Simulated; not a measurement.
Results of a calculation; reference values are marked as such.
Excited configurations of neutral curium: one electron is placed in a higher orbital outside [Rn] 5f7 7s2. The ground configuration is [Rn] 5f7 6d1 7s2. Code: a radial shooting solver on a logarithmic mesh with Libxc functionals. Model: scalar-relativistic Kohn-Sham, PBE, spin-polarised, spherical densities, point nucleus; open shells are filled with parallel spins first (spin-orbit coupling, left out, can overturn this in heavy ions). Excitation = E - E(ground); binding = E(ion) - E, where the ion is the core of charge +1; n* = 1/sqrt(2 binding) in atomic units, and the quantum defect is n - n*.

outer orbital  excitation (eV)  binding (eV)     n*  quantum defect  eigenvalue (eV)  <r> (bohr)
7p                       1.615         4.040  1.835           5.165           -2.186       5.259
7d                       4.062         1.593  2.923           4.077           -0.810       10.91

Estimate the row for 7f.

Answer. excitation (eV) 4.958; binding (eV) 0.697; n* 4.417; quantum defect 2.583; eigenvalue (eV) -0.404; <r> (bohr) 27.22. The Delta-SCF ionisation energy is 5.655 eV (NIST Atomic Spectra Database: 5.992 eV, measured). Self-interaction in the functional shifts the binding energies and quantum defects, so they are the method's values and not measured ones. Open shells are spherical and high-spin; term and fine-structure splittings are not resolved. Spin-orbit splitting is averaged out at the scalar-relativistic level.

Timing: 5 timed runs behind this took 0.5 to 0.97 s of wall time each (median 0.52 s), on one thread (processor not recorded).
